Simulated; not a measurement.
`[SiH3][CH2][AlH][CH2]Cl` + `C[O][AlH][NH2]` → `[NH2][AlH][CH2][SiH3]` + `C[O][AlH][CH2]Cl`  (redistribution)

Isolated molecules relaxed with PBE0-D4/def2-TZVP; ΔE leaves out vibrations. CCSD(T)/CBS adds triple-zeta CCSD(T) − MP2 to the extrapolated MP2 energy (def2 sets, frozen cores). This one scheme is used for every species. Each species was taken in one conformer, which may not be the lowest. Close contacts that the SMILES don't draw, and that count in the energies: Cl···Al 2.48 Å in `[SiH3][CH2][AlH][CH2]Cl`; Cl···Al 2.55 Å in `C[O][AlH][CH2]Cl`.

```json
{"species": "`[SiH3][CH2][AlH][CH2]Cl`", "CCSD/CBS(def2) energy (Eh)": "-1071.76372"}
{"species": "`C[O][AlH][NH2]`", "CCSD/CBS(def2) energy (Eh)": "-413.60462"}
{"species": "`[NH2][AlH][CH2][SiH3]`", "CCSD/CBS(def2) energy (Eh)": "-628.68340"}
{"species": "`C[O][AlH][CH2]Cl`", "CCSD/CBS(def2) energy (Eh)": "-856.68427"}
```

Q: Work out ΔE.

A: ΔE = (-628.68340) + (-856.68427) − (-1071.76372) − (-413.60462) = 0.00067 Eh = +0.4 kcal/mol. CCSD(T)/CBS gives +0.4 kcal/mol.

Largest T1 diagnostic among the species: 0.011.

Wall times of runs on species here (10 to 13 atoms): PBE0-D4/def2-TZVP relaxation (4 runs), 43 s to 1.9 min each on 2 to 4 threads; PBE0-D4/def2-TZVP vibrational analysis, 2.4 min on 4 threads. They ran on various AMD EPYC and Arm Neoverse processors (where recorded). Some hosts were shared, and the program was a development build.
